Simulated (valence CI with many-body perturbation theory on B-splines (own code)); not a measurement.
## Mc³³⁺: electric-dipole lines

Method: relativistic CI+MBPT: four valence electrons over a frozen Dirac-Fock core [Xe] 4f14 5d10, radial functions for each j: 8 s, 8 p, 9 d, 9 f, 6 g, 3 h, 2 i, with the one-electron correlation potential Σ1 (screened to all orders), the two-electron term Σ2, the three-electron term Σ3, Breit, model QED; selected single and double excitations, second order for the rest, scaled by the run's own slope (own B-spline code, finite nucleus).

No measured spectrum was set against this ion. As an estimate, large intervals hold to a few tenths of a per cent, small ones and those within an open d or f shell to about a per cent. Core correlation moves these levels by up to 15000 cm⁻¹, and in measured spectra 5 to 20 % of such shifts remained as error; rates that hang on mixing are uncertain with them. The start configuration was taken from a lighter ion of the sequence.

Lines 101 to 122 of 122 in falling wavelength, among levels below 231250 cm⁻¹, chosen from the strongest by gf and those to the six lowest levels. Wavelengths and rates use the calculated energies. Electric multipoles are in the length gauge, E1 and E2 with the static RPA response of the core. Weak lines are less certain than strong ones. Lines between different terms over intervals too small for the method are left out, as are lines whose strength nearly cancels. The highest levels of a list are the least certain.

Levels are named by their leading jj configuration (3d3/2^4 stands for four electrons in 3d with j = 3/2), which in mixed levels can hold well under half, so a name can repeat and another be missing. Letters in brackets count levels of one name in rising energy.

| λ vac (Å) | Upper | Lower | A (s⁻¹) | log gf | Branch % |
| --- | --- | --- | --- | --- | --- |
| 746.5 | (5f5/2^2 5f7/2 6s) J=2 | (5f5/2^3 5f7/2) J=3 [a] | 3.05e+04 | -4.90 | 16.8 |
| 741.4 | (5f5/2^2 5f7/2 6s) J=3 | (5f5/2^3 5f7/2) J=3 [a] | 2.71e+03 | -5.81 | 0.8 |
| 739.0 | (5f5/2^3 6s) J=1 | (5f5/2^4) J=2 | 5.33e+05 | -3.88 | 97.5 |
| 723.9 | (5f5/2^3 6s) J=5 | (5f5/2^4) J=4 | 5.23e+03 | -5.35 | 85.2 |
| 720.3 | (5f5/2^2 5f7/2 6s) J=6 | (5f5/2^3 5f7/2) J=5 [a] | 1.26e+01 | -7.89 | 0.1 |
| 712.4 | (5f5/2^2 5f7/2 6s) J=5 [a] | (5f5/2^3 5f7/2) J=5 [a] | 5.07e+02 | -6.37 | 1.1 |
| 711.2 | (5f5/2^2 5f7/2 6s) J=4 | (5f5/2^3 5f7/2) J=4 [a] | 7.94e+03 | -5.27 | 5.4 |
| 710.1 | (5f5/2^3 6s) J=2 [a] | (5f5/2^4) J=2 | 4.38e+05 | -3.78 | 98.3 |
| 707.8 | (5f5/2^2 5f7/2 6s) J=2 | (5f5/2^3 5f7/2) J=1 [a] | 1.11e+02 | -7.38 | 0.1 |
| 684.6 | (5f5/2^2 5f7/2 6s) J=3 | (5f5/2^3 5f7/2) J=4 [a] | 3.64e+04 | -4.75 | 10.4 |
| 679.9 | (5f5/2^2 5f7/2 6s) J=5 [b] | (5f5/2^3 5f7/2) J=4 [a] | 2.06e+04 | -4.80 | 13.5 |
| 652.7 | (5f5/2^3 6s) J=2 [b] | (5f5/2^4) J=2 | 3.04e+04 | -5.01 | 70.2 |
| 651.1 | (5f5/2^2 5f7/2 6s) J=4 | (5f5/2^3 5f7/2) J=5 [a] | 1.20e+04 | -5.16 | 8.2 |
| 624.8 | (5f5/2^2 5f7/2 6s) J=5 [b] | (5f5/2^3 5f7/2) J=5 [a] | 1.72e+03 | -5.95 | 1.1 |
| 619.8 | (5f5/2^3 6s) J=3 | (5f5/2^4) J=2 | 2.11e+05 | -4.07 | 96.9 |
| 547.4 | (5f5/2^3 6s) J=3 | (5f5/2^4) J=4 | 3.43e+01 | -7.97 | 0.0 |
| 486.5 | (5f5/2^2 5f7/2 6s) J=2 | (5f5/2^4) J=2 | 2.02e+03 | -6.45 | 1.1 |
| 484.3 | (5f5/2^2 5f7/2 6s) J=3 | (5f5/2^4) J=2 | 1.46e+04 | -5.44 | 4.2 |
| 478.1 | (5f5/2^2 5f7/2 6s) J=5 [a] | (5f5/2^4) J=4 | 8.16e+03 | -5.51 | 17.1 |
| 449.7 | (5f5/2^2 5f7/2 6s) J=4 | (5f5/2^4) J=4 | 5.78e+04 | -4.80 | 39.5 |
| 438.9 | (5f5/2^2 5f7/2 6s) J=3 | (5f5/2^4) J=4 | 1.87e+05 | -4.42 | 53.2 |
| 437.0 | (5f5/2^2 5f7/2 6s) J=5 [b] | (5f5/2^4) J=4 | 7.03e+04 | -4.65 | 45.9 |

Timing: the run behind this needed 7.1 min on one thread of Intel Xeon at 2.3 GHz. The host was shared with other jobs.
